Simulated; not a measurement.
Results of a calculation; reference values are marked as such.
Correlation energies from several functionals, in hartree. Species: F2+ [He] 2s2 2p3; Mt4+ [Rn] 5f14 6d5; Ar [Ar]; Hg+ [Xe] 4f14 5d10 6s1. Code: a radial shooting solver on a logarithmic mesh with Libxc functionals. Model: non-relativistic Kohn-Sham, r2SCAN, spin-polarised, spherical densities, point nucleus; meta-GGA in the generalised Kohn-Sham scheme. Every spin shell is full or empty, so the densities are truly spherical. Functionals are evaluated on that one density, not self-consistently.

| functional | F2+ | Mt4+ | Ar | Hg+ |
|---|---|---|---|---|
| PW92 | -0.48664 | -11.601 | -1.4244 | -8.2795 |
| Wigner | -0.27778 | -5.6427 | -0.93022 | -4.2699 |
| P86 | -0.21465 | -7.8370 | -0.80136 | -5.4779 |
| PW91 | -0.21830 | -7.5052 | -0.77019 | -5.2340 |
| AM05 | -0.43501 | -11.014 | -1.2945 | -7.8043 |
| OP (B88) | -0.22075 | -5.8278 | -0.72632 | -4.2311 |
| TPSS | -0.20003 | -7.0106 | -0.71040 | -4.8768 |
| revTPSS | -0.20733 | -7.0543 | -0.72755 | -4.9168 |
| B95 | -0.22214 | -8.8038 | -0.81696 | -6.0464 |
| Tao-Mo | -0.16811 | -6.8955 | -0.65157 | -4.7714 |

Run times: 4 timed runs behind this took 0.08 to 0.29 s of wall time each, on one thread (processor not recorded).
